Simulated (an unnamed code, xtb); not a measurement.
One start relaxed at several levels (xtb for GFN2-xTB, else the unnamed code in def2-TZVP with def2 ECPs; the unnamed code runs restricted): WF3Cl3, start shape: octahedral, trans Cl/Cl, Cl/F, F/F.

```xyz
7

W      0.0036    -0.0495     0.0454
Cl     0.8580     1.7618     1.9520
Cl    -0.8509    -1.8608    -1.8611
Cl    -0.1424     1.9846    -1.8217
F     -2.1745     0.3457     0.6462
F      0.1246    -1.7370     1.5944
F      2.1816    -0.4447    -0.5553
```
Charge 0, spin multiplicity 1.

Bonds are judged by distance (1.2 times the sum of covalent radii, 1.32 for bridging hydrogen, 1.5 where pieces are held stiffly; atoms across a flat four-ring of two O, N, S or halogen bridges, and doubly bridged s-block atoms, are not joined).

```csv
level,first stationary point,lowering from it (kcal/mol),final structure,point group,Cl–W bonds (Å),F–W bonds (Å),lowest mode (cm⁻¹),"rough cost (core-s, shared machine)"
GFN2-xTB,minimum,0.0,"same bonds, octahedral, trans Cl/Cl, Cl/F, F/F",C2v,2.240 to 2.286,1.822 to 1.853,69,-
PBE,minimum,0.0,"same bonds, octahedral, trans Cl/Cl, Cl/F, F/F",C2v,2.290 to 2.300,1.866 to 1.876,91,200
B3LYP (VWN5),minimum,0.0,"same bonds, octahedral, trans Cl/Cl, Cl/F, F/F",C2v,?,?,91,400
```

Question: Estimate the withheld B3LYP (VWN5) entries.

Answer: 
- B3LYP (VWN5), Cl–W bonds (Å): 2.289 to 2.301
- B3LYP (VWN5), F–W bonds (Å): 1.854 to 1.865

Spin–orbit coupling is left out, which matters for heavy atoms.
